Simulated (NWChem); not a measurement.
System: AlH4OCl; SMILES of its parts O.[Cl][AlH2]

Input file for NWChem:

```
start job
memory heap 200 mb stack 900 mb global 1100 mb
geometry units angstroms noautosym nocenter noautoz
  Al     0.833187    -0.500074    -0.064504
  H      1.613256    -0.595866    -1.439226
  H      1.444782    -0.998639     1.318934
  Cl    -0.573260     1.142876     0.083372
  O     -0.687958    -1.806968    -0.222176
  H     -1.476136    -1.236140    -0.197940
  H     -0.769432    -2.434329     0.509602
end
basis spherical
  * library 6-31g*
end
dft
  xc xpbe96 cpbe96
  iterations 150
end
property
  efieldgrad
end
task dft property
```

Geometry: optimised at PBE0/def2-SVP.

Vzz is the largest principal value of the second derivative of the potential at the nucleus (NWChem prints the opposite sign); η is the asymmetry. Non-relativistic.

Atoms are numbered as in the input.

What results follow from this input? (PBE/6-31G* (spherical d).) Quantities: Vzz Al1 (a.u.); η Al1; Vzz Cl4 (a.u.); η Cl4; Vzz O5 (a.u.); η O5.

The vzz Al1 (a.u.) comes out as 0.667 and the η Al1 comes out as 0.98. The vzz Cl4 (a.u.) is 1.111 and the η Cl4 is 0.44. The vzz O5 (a.u.) is -1.514 and the η O5 is 0.66.
